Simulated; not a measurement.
An input meant for Ta(NEt)F3 (C₂H₅F₃NTa) (charge 0, singlet; atoms displaced at random, 0.08 Å in each coordinate).

```yaml
crystal:
  periodic: [false, false, false]
  atoms:
    - {symbol: Ta, position_ang: [0.473962, -0.041198, -1.996950]}
    - {symbol: N, position_ang: [0.486587, -0.101800, -0.450396]}
    - {symbol: C, position_ang: [0.605232, -0.198853, 0.986274]}
    - {symbol: C, position_ang: [-0.984270, -0.121696, 1.666185]}
    - {symbol: H, position_ang: [0.979840, -0.936731, 1.400389]}
    - {symbol: H, position_ang: [0.880735, 0.869342, 1.413394]}
    - {symbol: H, position_ang: [-0.956073, -0.058806, 2.652857]}
    - {symbol: H, position_ang: [-1.392544, 0.958321, 1.409122]}
    - {symbol: H, position_ang: [-1.543306, -0.979937, 1.291316]}
    - {symbol: F, position_ang: [2.403517, 0.126979, -2.680201]}
    - {symbol: F, position_ang: [-0.365099, 1.644042, -2.729274]}
    - {symbol: F, position_ang: [-0.414803, -1.489598, -2.650545]}
basis:
  gaussian: {orbitals: def2-TZVP}
hamiltonian: {xc: {name: M06-2X}}
scf: {lower_state_search: off}
output: {forces: true}
```

```sh
$ dft run in.yaml --threads 4 --pin off --events-out ev --progress --plain --max-ram 8704MiB
```

**Question.** Predict how the program answers.

**Answer.** The input was rejected before any iteration. The method's name isn't one that the program takes here.
```
Error: YAML parse error: error: line 18 column 19: hamiltonian.xc: no functional is named "M06-2X"; the names, which are not case-sensitive, are SVWN5, SPW92, PBE, PBE0, PBEsol, revPBE, revPBE0, RPBE, rPW86-PBE, HSE06, wPBEh, LC-wPBE, HISS, HF, BLYP, B3LYP, B3LYP5, BHLYP, CAM-B3LYP, r2SCAN, r2SCANh, r2SCAN0, r2SCAN50, B97, wB97, wB97X, wB97X-V, B97M-V, wB97M-V, B2PLYP, B2GP-PLYP, PBE0-DH, PBE-QIDH
16 | basis:
17 |   gaussian: {orbitals: def2-TZVP}
18 | hamiltonian: {xc: {name: M06-2X}}
19 | scf: {lower_state_search: off}
20 | output: {forces: true}
```

The run behind this (12 atoms in its input) lasted 0.05 s of wall time on 4 threads of Arm Neoverse V1. The host was shared, and the program was a development build.
